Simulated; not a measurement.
The astatine ion At10+, configuration [Xe] 4f14 5d7 (the NIST ground configuration).

Calculated with a radial shooting solver on a logarithmic mesh with Libxc functionals: scalar-relativistic Kohn-Sham, BLYP, spin-polarised, spherical densities, finite nucleus; open shells are filled with parallel spins first (spin-orbit coupling, left out, can overturn this in heavy ions); Fermi nuclear charge, rms radius 5.5391 fm.

Energy parts (Ry):
| part | energy |
|---|---|
| total | -45666.2111 |
| kinetic | 52142.1406 |
| electron-nucleus | -113524.9992 |
| Hartree | 16529.9229 |
| exchange-correlation | -813.2753 |

Orbitals (lengths in bohr, moments of r in powers of bohr):
| orbital | occ. | eigenvalue (Ry) | <r^4> | <r^2> |
|---|---|---|---|---|
| 1s up | 1 | -7057.808 | 2.954e-07 | 0.0003253 |
| 1s down | 1 | -7057.807 | 2.954e-07 | 0.0003253 |
| 2s up | 1 | -1289.292 | 0.00004197 | 0.004910 |
| 2s down | 1 | -1289.257 | 0.00004196 | 0.004910 |
| 2p up | 3 | -1098.826 | 0.00003568 | 0.004236 |
| 2p down | 3 | -1098.797 | 0.00003568 | 0.004236 |
| 3s up | 1 | -323.3525 | 0.001495 | 0.03151 |
| 3s down | 1 | -323.3378 | 0.001495 | 0.03150 |
| 3p up | 3 | -269.2873 | 0.001697 | 0.03293 |
| 3p down | 3 | -269.2711 | 0.001697 | 0.03292 |
| 3d up | 5 | -216.5472 | 0.001303 | 0.02730 |
| 3d down | 5 | -216.5209 | 0.001303 | 0.02730 |
| 4s up | 1 | -84.94827 | 0.03177 | 0.1487 |
| 4s down | 1 | -84.91429 | 0.03176 | 0.1488 |
| 4p up | 3 | -67.21997 | 0.04293 | 0.1711 |
| 4p down | 3 | -67.18807 | 0.04289 | 0.1710 |
| 4d up | 5 | -47.45044 | 0.05613 | 0.1898 |
| 4d down | 5 | -47.41323 | 0.05596 | 0.1896 |
| 4f up | 7 | -25.81686 | 0.07834 | 0.2050 |
| 4f down | 7 | -25.77281 | 0.07747 | 0.2041 |
| 5s up | 1 | -24.94148 | 0.6399 | 0.6754 |
| 5s down | 1 | -24.75711 | 0.6349 | 0.6724 |
| 5p up | 3 | -19.67517 | 1.021 | 0.8475 |
| 5p down | 3 | -19.46203 | 1.018 | 0.8452 |
| 5d up | 5 | -13.62482 | 2.056 | 1.183 |
| 5d down | 2 | -13.40008 | 2.085 | 1.188 |

The highest occupied level is 5d down at -182.32 eV. Spin moment in Bohr magnetons: 3. The spin density at the nucleus is -32.43 e/bohr^3 (1s -0.70, 2s -6.25, 3s 0.23, 4s 6.41, 5s -32.13).

Run time: the calculation behind this took 0.28 s (wall time) on one thread (processor not recorded).
